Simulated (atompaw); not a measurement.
# What one change does to a pseudopotential (astatine (At), PAW (atompaw))

At, PAW, made with atompaw 4.2.0.5 (LDA (PW92), scalar-relativistic). Core [Xe] 4f14 5d10, reference 6s2 6p5. Waves: 6s (bound): rc 2.30 bohr; 6s channel at -0.4 Ry: rc 1.80 bohr; 6p (bound): rc 2.30 bohr; 6p channel at 0.4 Ry: rc 2.30 bohr. Local part: bessel scheme, radius 2.10 bohr. Core correction: smooth core density matched at 1.25 bohr. Augmentation charge: besselshape compensation charge, radius 2.10 bohr; PAW radius 2.30 bohr; waves and projectors: custom polynom gramschmidtortho.

All-electron outer shells of the reference configuration (LDA (PW92), scalar-relativistic, ld1.x):

```
shell  level (eV)  outermost node (bohr)  outermost maximum (bohr)
   5p     -116.91                   0.46                      0.81
   5d      -39.74                   0.49                      0.97
   6s      -19.66                   0.93                      1.70
   6p       -6.85                   1.07                      2.16
```

Change: all radii scaled by about 1.23 (s 2.84, p 2.84 bohr); local potential bessel scheme, radius 2.58 bohr; augmentation besselshape compensation charge, radius 2.58 bohr; PAW radius 2.84 bohr; waves and projectors: custom polynom gramschmidtortho; core correction smooth core density matched at 1.54 bohr.

Cutoffs: the cutoffs (Ry, on a coarse ladder) from which the occupation-weighted sum of valence levels, in a spherical-Bessel basis at the reference potential, stays within 10 and 1 mRy of its value at 400 Ry; they do not see the model core or the augmentation charge, which bear on the density cutoff.

Problem. What does the change do?

Solution. The potential gets softer (12 Ry and 15 Ry → 6 Ry and 8 Ry); neither file shows a bound ghost. A larger radius leaves more room for a smooth pseudo-wave, so fewer plane waves are needed.

```csv
quantity,base,changed
"cutoff, loose",12 Ry,6 Ry
"cutoff, tight",15 Ry,8 Ry
bound ghosts,none,none
lowest overlap eigenvalue by channel,"s 0.01, p 0.37","s 0.56, p 0.37"
```

 The cutoffs see the waves, projectors and local potential, not the compensation charge or the core.

Cost: of two timed runs behind this, the shorter took 5.7 s of wall time and the longer 5.9 s, on one thread (processor not recorded).
